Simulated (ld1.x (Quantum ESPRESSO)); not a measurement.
Transferability test, TM potential for nobelium

- Element: No (Z = 102)
- Generator: ld1.x (Quantum ESPRESSO) 7.5
- Type: norm-conserving Troullier–Martins (Kleinman–Bylander form)
- Functional: LDA (PZ)
- Relativity: scalar-relativistic
- Frozen core: [Rn]
- Valence charge: 16
- Reference configuration: 5f14 6d0 7s1 7p0 (charge +1)
- Partial waves: 7s (bound): rc 2.85 bohr; 6d (bound, empty): rc 2.60 bohr; 5f (bound): rc 0.95 bohr; 7p (bound, empty): rc 4.00 bohr
- Local potential: the p channel
- Core correction: none

Energies are relative to the spin-unpolarised reference configuration 5f14 6d0 7s1 7p0; without spin polarisation the order of configurations can differ from experiment. Spin-polarised rows fill each open shell by Hund’s rule, majority spin first. Not all tests gave a result: 2 of 9 tests not solved or not reliable. Left out of the table: 5f13 6d0 7s2 7p0 (solver errors, printed error -1.2 eV); 5f13 6d0 7s0 7p0 (spin-polarised) (solver errors, printed error -1.2 eV).

**Question.** Give the all-electron excitation energy and the error of the potential for: 5f14 6d0 7s2 7p0; 5f14 6d0 7s0 7p0; 5f13 6d0 7s0 7p0; 5f13 6d1 7s1 7p0; 5f14 6d1 7s0 7p0; 5f12 6d0 7s0 7p0; 5f14 6d0 7s1 7p0 (spin-polarised).

**Answer.**

```
            valence configuration  charge  ΔE all-electron (eV)  error AE − PS (meV)
                 5f14 6d0 7s2 7p0       0                -7.168                  +30
                 5f14 6d0 7s0 7p0      +2                13.209                  +83
                 5f13 6d0 7s0 7p0      +3                42.190                -1364
                 5f13 6d1 7s1 7p0      +1                 8.571                 -915
                 5f14 6d1 7s0 7p0      +1                 3.859                 -7.1
                 5f12 6d0 7s0 7p0      +4                87.712                -5953
5f14 6d0 7s1 7p0 (spin-polarised)      +1                -0.173                  +37
```

Levels in the configuration 5f14 6d0 7s2 7p0:

```tsv
level	all-electron (eV)	pseudo (eV)
5f	-5.943	-5.905
7s	-4.351	-4.386
```

These tests converged, but a pseudo level misses the all-electron one widely, so the file describes the atom poorly there or has found another state: 5f13 6d0 7s0 7p0: 5f by 3.0 eV (a node warning on the way); 5f13 6d1 7s1 7p0: 5f by 2.3 eV; 5f12 6d0 7s0 7p0: 5f by 6.2 eV (a node warning on the way).

The run behind this took 3 s on one thread (processor not recorded).
